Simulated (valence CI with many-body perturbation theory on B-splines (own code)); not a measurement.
# Cn³⁹⁺: E2, M1 decay

Calculated by configuration interaction combined with many-body perturbation theory (CI+MBPT): five valence electrons over a frozen Dirac-Fock core [Xe] 4f14, a basis of 7 s, 7 p, 8 d, 6 f, 4 g, 1 h functions for each j, with the one-electron correlation potential Σ1, the two-electron term Σ2, the three-electron term Σ3, Breit, model QED; selected CI, second order for the rest, scaled by the run's own slope (own B-spline code, finite nucleus).

No measured spectrum was set against this ion. As an estimate, large intervals hold to a few tenths of a per cent, small ones and those within an open d or f shell to about a per cent. Excitations out of the core, of the other parity, are not computed and may begin above about 131 eV (a cautious bound); beyond it only levels of the ground parity were kept, without lifetimes. The start configuration was taken from a lighter ion of the sequence.

Lines 1 to 50 of 120 in falling wavelength, among levels below 131.00 eV, chosen from the decays that carry over 1 % of a level's rate. Wavelengths and rates use the calculated energies. Electric multipoles are in the length gauge, E1 and E2 with the static RPA response of the core. S is in atomic units (e²a₀⁴ for E2 and M2, e²a₀⁶ for E3), for M1 in squared Bohr magnetons. Weak lines are less certain than strong ones. Lines between different terms over intervals too small for the method are left out, as are lines whose strength nearly cancels. The highest levels of a list are the least certain.

Levels are named by their leading jj configuration (3d3/2^4 stands for four electrons in 3d with j = 3/2), which in mixed levels can hold well under half, so a name can repeat and another be missing. Letters in brackets count levels of one name in rising energy.

```
λ vac (Å)                        Upper                        Lower  Type   A (s⁻¹)  S (a.u.)
    13000     (5d3/2^3 5d5/2^2) J=11/2  (5d3/2^3 5d5/2^2) J=7/2 [a]    E2  5.16e-07  2.05e-03
     5167      (5d3/2^3 5d5/2^2) J=9/2  (5d3/2^3 5d5/2^2) J=7/2 [a]    M1  5.87e+01  3.00e+00
     2845      (5d3/2^3 5d5/2^2) J=1/2  (5d3/2^3 5d5/2^2) J=3/2 [a]    M1  7.39e+02  1.26e+00
     1718  (5d3/2^3 5d5/2^2) J=5/2 [b]  (5d3/2^3 5d5/2^2) J=5/2 [a]    M1  1.09e+03  1.23e+00
     1221  (5d3/2^3 5d5/2^2) J=3/2 [b]  (5d3/2^3 5d5/2^2) J=3/2 [a]    M1  8.15e+02  2.20e-01
    863.2  (5d3/2^3 5d5/2^2) J=3/2 [b]  (5d3/2^3 5d5/2^2) J=5/2 [a]    M1  5.79e+02  5.52e-02
    478.7    (5d3/2 5d5/2^4) J=3/2 [a]  (5d3/2^2 5d5/2^3) J=5/2 [d]    M1  1.68e+04  2.73e-01
    427.8  (5d3/2^2 5d5/2^3) J=1/2 [a]  (5d3/2^3 5d5/2^2) J=3/2 [b]    M1  6.56e+04  3.80e-01
    416.2  (5d3/2^2 5d5/2^3) J=3/2 [a]  (5d3/2^3 5d5/2^2) J=3/2 [b]    M1  3.34e+04  3.57e-01
    413.3  (5d3/2^2 5d5/2^3) J=5/2 [b]  (5d3/2^3 5d5/2^2) J=3/2 [b]    M1  3.29e+04  5.16e-01
    387.6       (5d3/2 5d5/2^4) J=11/2  (5d3/2^2 5d5/2^3) J=9/2 [c]    M1  1.27e+04  3.28e-01
    375.4  (5d3/2^2 5d5/2^3) J=5/2 [c]  (5d3/2^3 5d5/2^2) J=3/2 [b]    M1  1.79e+05  2.11e+00
    367.4  (5d3/2^2 5d5/2^3) J=9/2 [a]  (5d3/2^3 5d5/2^2) J=7/2 [b]    M1  6.92e+04  1.27e+00
    364.3  (5d3/2^2 5d5/2^3) J=7/2 [a]  (5d3/2^3 5d5/2^2) J=5/2 [b]    M1  1.19e+05  1.71e+00
    364.1  (5d3/2^2 5d5/2^3) J=5/2 [a]  (5d3/2^3 5d5/2^2) J=3/2 [a]    M1  3.66e+04  3.93e-01
    358.5  (5d3/2^2 5d5/2^3) J=5/2 [a]  (5d3/2^3 5d5/2^2) J=7/2 [a]    M1  7.62e+04  7.81e-01
    356.7    (5d3/2 5d5/2^4) J=3/2 [a]  (5d3/2^2 5d5/2^3) J=1/2 [b]    M1  3.73e+04  2.51e-01
    356.5  (5d3/2^2 5d5/2^3) J=1/2 [a]      (5d3/2^3 5d5/2^2) J=1/2    M1  2.30e+05  7.72e-01
    354.3  (5d3/2^3 5d5/2^2) J=5/2 [a]        (5d3/2^4 5d5/2) J=5/2    M1  6.70e+05  6.63e+00
    353.8  (5d3/2^2 5d5/2^3) J=1/2 [b]  (5d3/2^3 5d5/2^2) J=3/2 [b]    M1  2.57e+04  8.44e-02
    352.5  (5d3/2^2 5d5/2^3) J=7/2 [a]      (5d3/2^3 5d5/2^2) J=9/2    M1  1.64e+05  2.14e+00
    348.4  (5d3/2^2 5d5/2^3) J=3/2 [a]      (5d3/2^3 5d5/2^2) J=1/2    M1  6.34e+04  3.98e-01
    346.5     (5d3/2^2 5d5/2^3) J=11/2      (5d3/2^3 5d5/2^2) J=9/2    M1  7.27e+04  1.34e+00
    345.8  (5d3/2^2 5d5/2^3) J=5/2 [b]  (5d3/2^3 5d5/2^2) J=7/2 [b]    M1  7.46e+04  6.87e-01
    344.2    (5d3/2 5d5/2^4) J=7/2 [b]  (5d3/2^2 5d5/2^3) J=9/2 [c]    M1  1.68e+05  2.04e+00
    343.4    (5d3/2 5d5/2^4) J=7/2 [a]  (5d3/2^2 5d5/2^3) J=5/2 [c]    M1  1.27e+05  1.53e+00
    342.7  (5d3/2^2 5d5/2^3) J=9/2 [a]      (5d3/2^3 5d5/2^2) J=9/2    M1  6.72e+03  1.00e-01
    342.4    (5d3/2 5d5/2^4) J=5/2 [a]  (5d3/2^2 5d5/2^3) J=3/2 [a]    M1  1.45e+05  1.29e+00
    340.9        (5d3/2 5d5/2^4) J=9/2  (5d3/2^2 5d5/2^3) J=7/2 [c]    M1  9.61e+04  1.41e+00
    337.1    (5d3/2 5d5/2^4) J=3/2 [a]  (5d3/2^2 5d5/2^3) J=5/2 [c]    M1  1.34e+05  7.59e-01
    335.7  (5d3/2^2 5d5/2^3) J=3/2 [a]  (5d3/2^3 5d5/2^2) J=5/2 [b]    M1  2.04e+05  1.15e+00
    334.9    (5d3/2 5d5/2^4) J=7/2 [a]  (5d3/2^2 5d5/2^3) J=9/2 [b]    M1  1.11e+05  1.23e+00
    333.8  (5d3/2^2 5d5/2^3) J=5/2 [b]  (5d3/2^3 5d5/2^2) J=5/2 [b]    M1  2.40e+05  1.99e+00
    333.0     (5d3/2^2 5d5/2^3) J=11/2     (5d3/2^3 5d5/2^2) J=11/2    M1  4.23e+05  6.95e+00
    330.0  (5d3/2^2 5d5/2^3) J=7/2 [a]  (5d3/2^3 5d5/2^2) J=7/2 [a]    M1  2.68e+05  2.85e+00
    329.6  (5d3/2^2 5d5/2^3) J=9/2 [a]     (5d3/2^3 5d5/2^2) J=11/2    M1  1.63e+05  2.16e+00
    328.8    (5d3/2 5d5/2^4) J=5/2 [b]  (5d3/2^2 5d5/2^3) J=7/2 [c]    M1  6.81e+04  5.38e-01
    326.6  (5d3/2^2 5d5/2^3) J=9/2 [b]  (5d3/2^3 5d5/2^2) J=7/2 [b]    M1  7.00e+04  9.04e-01
    326.3       (5d3/2 5d5/2^4) J=11/2  (5d3/2^2 5d5/2^3) J=9/2 [b]    M1  9.60e+04  1.48e+00
    324.0  (5d3/2^2 5d5/2^3) J=5/2 [a]  (5d3/2^3 5d5/2^2) J=5/2 [a]    M1  1.15e+06  8.69e+00
    321.8  (5d3/2^2 5d5/2^3) J=7/2 [b]  (5d3/2^3 5d5/2^2) J=7/2 [b]    M1  8.18e+04  8.09e-01
    321.4  (5d3/2^2 5d5/2^3) J=9/2 [a]  (5d3/2^3 5d5/2^2) J=7/2 [a]    M1  2.55e+05  3.14e+00
    320.6  (5d3/2^3 5d5/2^2) J=7/2 [a]        (5d3/2^4 5d5/2) J=5/2    M1  3.04e+05  2.97e+00
    320.4    (5d3/2 5d5/2^4) J=7/2 [b]  (5d3/2^2 5d5/2^3) J=7/2 [c]    M1  1.50e+05  1.46e+00
    319.0  (5d3/2^2 5d5/2^3) J=3/2 [b]      (5d3/2^3 5d5/2^2) J=1/2    M1  3.91e+04  1.88e-01
    318.9  (5d3/2^2 5d5/2^3) J=5/2 [c]  (5d3/2^3 5d5/2^2) J=7/2 [b]    M1  2.39e+05  1.73e+00
    317.0    (5d3/2 5d5/2^4) J=5/2 [a]  (5d3/2^2 5d5/2^3) J=7/2 [a]    M1  2.96e+05  2.09e+00
    316.8    (5d3/2 5d5/2^4) J=7/2 [a]  (5d3/2^2 5d5/2^3) J=5/2 [b]    M1  2.01e+05  1.90e+00
    316.8  (5d3/2^2 5d5/2^3) J=1/2 [a]  (5d3/2^3 5d5/2^2) J=3/2 [a]    M1  6.31e+05  1.49e+00
    316.7        (5d3/2 5d5/2^4) J=9/2  (5d3/2^2 5d5/2^3) J=7/2 [b]    M1  1.18e+05  1.39e+00
```

The run behind this took 9 min of wall time on one thread of Intel Xeon at 2.3 GHz. The host was shared with other jobs.
